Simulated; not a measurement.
Species: Pu49+. Configuration: [Kr] 4d9 (the NIST ground configuration). All-electron calculation, scalar-relativistic Kohn-Sham, BLYP, spin-polarised, spherical densities, finite nucleus; open shells are filled with parallel spins first (spin-orbit coupling, left out, can overturn this in heavy ions); Fermi nuclear charge, rms radius 5.8948 fm. Program: a radial shooting solver on a logarithmic mesh with Libxc functionals.

Normalised radial functions P(r) = r R(r), r in bohr:

r	3d down	4s up	4d up
0.00156	0.0004	0.4386	0.0002
0.002236	0.0010	0.5236	0.0006
0.003205	0.0025	0.5990	0.0016
0.004593	0.0064	0.6397	0.0042
0.006531	0.0161	0.6080	0.0104
0.009362	0.0403	0.4511	0.0260
0.01342	0.0985	0.1242	0.0633
0.01923	0.2305	-0.3566	0.1474
0.02735	0.4970	-0.8193	0.3148
0.0392	0.9931	-0.9299	0.6156
0.05618	1.7361	-0.3014	1.0250
0.08053	2.5197	0.8686	1.3155
0.1145	2.8321	1.3553	1.0118
0.1641	2.2543	0.0425	-0.2292
0.2352	1.1067	-1.8978	-1.7122
0.3372	0.2783	-1.9879	-1.9619
0.4794	0.0292	-0.7543	-0.9701
0.6872	0.0008	-0.0897	-0.1779
0.985	0.0000	-0.0024	-0.0089

3d down: eigenvalue -6143.0 eV, 0 radial nodes, <r> = 0.133 bohr, 90 % of the charge inside 0.205 bohr. 4s up: eigenvalue -3607.7 eV, 3 radial nodes at r = 0.0149, 0.0620, 0.165 bohr, <r> = 0.291 bohr, 90 % of the charge inside 0.412 bohr. 4d up: eigenvalue -2842.9 eV, 1 radial node at r = 0.156 bohr, <r> = 0.307 bohr, 90 % of the charge inside 0.447 bohr.

Cost: the run behind this took 0.21 s of wall time on one thread (processor not recorded).
